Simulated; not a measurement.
A set of 12 reactions (bond dissociation), with CCSD(T)/CBS values in kJ/mol:

```csv
reaction,ΔE
`C#[C][In]([CH3])[I]` → I• + `C#[C][In][CH3]`•,348.2
`O[CH2][InH][OH]` → `[CH2]O`• + `[OH][InH]`•,247.4
`C[SiH2][SiH2][SiH3]` → `[SiH3]`• + `C[SiH2][SiH2]`•,327.5
`F[Si]([SiH3])(Cl)Br` → Br• + `F[Si]([SiH3])Cl`•,423.5
`F[Si]([SiH3])(Cl)Br` → Cl• + `F[Si]([SiH3])Br`•,472.3
`CC([SiH3])CF` → `C[CH]CF`• + `[SiH3]`•,365.1
`C[SiH2][SiH2][SiH3]` → `[CH3]`• + `[SiH2][SiH2][SiH3]`•,377.1
`FCCO[SiH3]` → `[O]CCF`• + `[SiH3]`•,494.3
`[GeH3][S][SiH2]I` → I• + `[SiH2][S][GeH3]`•,351.3
`C[SiH2][SiH2][SiH3]` → `C[SiH2]`• + `[SiH2][SiH3]`•,330.5
`O[SiH2]N[SiH2]F` → `[OH]`• + `F[SiH2]N[SiH2]`•,564.2
`S[SiH2][O][GeH3]` → `[O][GeH3]`• + `[SiH2]S`•,563.7
```

Calculated with an electronic-structure code (gas phase, PBE0-D4/def2-TZVP geometries, no zero-point term in ΔE). CBS: MP2 limit from def2 TZ/QZ plus the TZ coupled-cluster correction, frozen cores. This one scheme is used for every species, atoms too. Functionals use def2-TZVPP. HSE06 is defined as in plane-wave codes. Open shells (•) are unrestricted, without spin–orbit coupling. Spin–orbit coupling would lower the free atoms: a little for Cl; clearly for Br; strongly for I. Elements past krypton have def2 core potentials. Bonds to Br, Ge, I, In are less sure, by a few kJ/mol each and by 10 to 20 or more in all where they break to atoms, as the def2 sets lack core-valence functions. Scalar relativity is left out up to krypton. One conformer a species, not always the lowest.

Problem. Give the mean, mean absolute and largest difference (level minus CCSD(T)/CBS, kJ/mol) for: r2SCAN-D4, PBE0-D4, r2SCANh-D4, HSE06-D4, BHLYP-D4, CAM-B3LYP-D4, B2PLYP, PBE-QIDH, PBE, BLYP, r2SCAN0, SCS-MP2/def2-TZVPP, HF/def2-QZVPP, SCS-MP2/def2-QZVPP. (An estimate is asked.)

Solution. Computed: 
```csv
level,mean,mean absolute,largest
r2SCAN-D4,-31.1,31.1,-45.9
PBE0-D4,-22.7,22.7,-39.1
r2SCANh-D4,-31.7,31.7,-45.8
HSE06-D4,-22.6,22.6,-39.0
BHLYP-D4,-30.0,30.0,-38.5
CAM-B3LYP-D4,-23.2,23.2,-35.8
B2PLYP,-24.8,24.8,-32.8
PBE-QIDH,-11.7,11.7,-17.0
PBE,-31.8,31.8,-56.0
BLYP,-53.3,53.3,-73.4
r2SCAN0,-35.1,35.1,-48.9
SCS-MP2/def2-TZVPP,-2.8,7.7,-15.7
HF/def2-QZVPP,-122.3,122.3,-144.2
SCS-MP2/def2-QZVPP,6.9,7.4,22.7
```

The largest T1 diagnostic in the set is 0.021, for `[OH][InH]`• (customary mark 0.045).

CCSD(T)/CBS is a level of theory with its own doubt, and the functionals carry their triple-zeta basis error, so these figures describe this set and don't rank the functionals.

Wall times of runs on species here (2 to 14 atoms): PBE0-D4/def2-TZVPP single point (27 runs), 0.35 to 6 s each on 2 to 4 threads; HSE06-D4/def2-TZVPP single point (8 runs), 0.45 to 6.5 s each on 2 to 4 threads; B3LYP-D4/def2-TZVPP single point (27 runs), 0.36 to 8.5 s each on 2 to 4 threads; CCSD(T)/def2-QZVPP single point (3 runs), 2.7 to 18 s each on 2 threads; PBE0-D4/def2-TZVP relaxation (27 runs), 1.4 s to 1.7 min each on 2 to 4 threads; PBE0-D4/def2-TZVP vibrational analysis (27 runs), 2.7 s to 3.1 min each on 2 to 4 threads. They ran on various AMD EPYC, Arm Neoverse and Intel Xeon processors (where recorded). Some hosts were shared, so the times are rough. The program was a development build.
